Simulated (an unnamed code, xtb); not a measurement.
One start, two levels: SiH(CH3)3, start shape: tetrahedral.

```xyz
14

Si     0.1656     0.3511     0.3696
H      0.6299     1.3353     1.4055
C     -0.1366     1.2914    -1.3449
H      0.0891     2.3509    -1.2235
H      0.5121     0.8678    -2.1116
H     -1.1778     1.1744    -1.6455
C     -1.5230    -0.4888     0.9677
H     -2.1241    -0.7564     0.0987
H     -1.2988    -1.3864     1.5441
H     -2.0779     0.2130     1.5906
C      1.5451    -1.0455     0.1215
H      1.5082    -1.4154    -0.9032
H      2.5303    -0.6231     0.3195
H      1.3579    -1.8684     0.8113
```
Charge 0, spin multiplicity 1.

With GFN2-xTB as run in xtb 6.7.1 the first stationary point (first-order saddle, 114i cm⁻¹; Cs, tetrahedral, probably held by the symmetry of the start) lies 4.59 kcal/mol below the start; after following the imaginary mode down by a further 0.73 kcal/mol, the intended bonds are there, in a shape that is tetrahedral; point group C3v.

Question: What does PBE0/def2-TZVP, restricted (unnamed code) give from the same start?

Answer: The same connectivity: the first stationary point (first-order saddle, 158i cm⁻¹; Cs, tetrahedral, probably held by the symmetry of the start) lies 6.96 kcal/mol below the start; after following the imaginary mode down by a further 1.44 kcal/mol, the intended bonds are there, in a shape that is tetrahedral; point group C3v.
Distances (Å): Si1–H2 1.495, Si1–C3 1.875, Si1–C7 1.875, Si1–C11 1.875, C3–H4 1.093, C3–H5 1.094, C3–H6 1.093, C7–H8 1.094, C7–H9 1.093, C7–H10 1.093, C11–H12 1.094, C11–H13 1.093, C11–H14 1.093; angles (°): H2–Si1–C3 108.5, H2–Si1–C7 108.5, H2–Si1–C11 108.5, C3–Si1–C7 110.5, C3–Si1–C11 110.5, C7–Si1–C11 110.4, Si1–C3–H4 111.1, Si1–C3–H5 111.0, Si1–C3–H6 111.1, H4–C3–H5 107.8, H4–C3–H6 107.8, H5–C3–H6 107.8, Si1–C7–H8 111.0, Si1–C7–H9 111.1 (the first ones only).  Bonds are judged by distance (1.2 times the sum of covalent radii, 1.32 for bridging hydrogen, 1.5 where pieces are held stiffly; atoms across a flat four-ring of two O, N, S or halogen bridges, and doubly bridged s-block atoms, are not joined).
